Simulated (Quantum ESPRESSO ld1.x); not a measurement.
The table gives one normalised radial function P(r) = r R(r) of Bk2+ in [Rn] 5f9 (r in bohr). Method: scalar-relativistic Kohn-Sham, BLYP, spin-unpolarised, spherical densities, point nucleus; computed with ld1.x of Quantum ESPRESSO 7.5.

r,P
0.0009278,0.0024
0.001247,0.0038
0.001677,0.0060
0.002237,0.0094
0.003007,0.0148
0.004043,0.0231
0.005436,0.0357
0.00725,0.0533
0.009748,0.0780
0.01311,0.1091
0.01748,0.1416
0.0235,0.1664
0.0316,0.1627
0.04214,0.1084
0.05666,-0.0108
0.07618,-0.1589
0.1024,-0.2323
0.1366,-0.1212
0.1837,0.1537
0.2469,0.3246
0.3293,0.1241
0.4428,-0.3184
0.5953,-0.4562
0.794,-0.0244
1.067,0.6172
1.435,0.9111
1.93,0.7479
2.574,0.4096
3.46,0.1436
4.652,0.0294

Which n and l does it have? It may be an empty orbital.

Answer. n = 6, l = 1: the number of nodes gives n - l - 1 = 4, the rise at small r (about r^(l+1), flatter next to the nucleus through relativity) gives l, and the extent must fit the shell. The curve is that of 6p. 6p: eigenvalue -37.676 eV, 4 radial nodes at r = 0.0554, 0.157, 0.359, 0.803 bohr, <r> = 1.68 bohr, 90 % of the charge inside 2.43 bohr.

The run behind this needed 0.85 s on one thread of Intel Xeon at 2.6 GHz. The host was shared with other jobs.
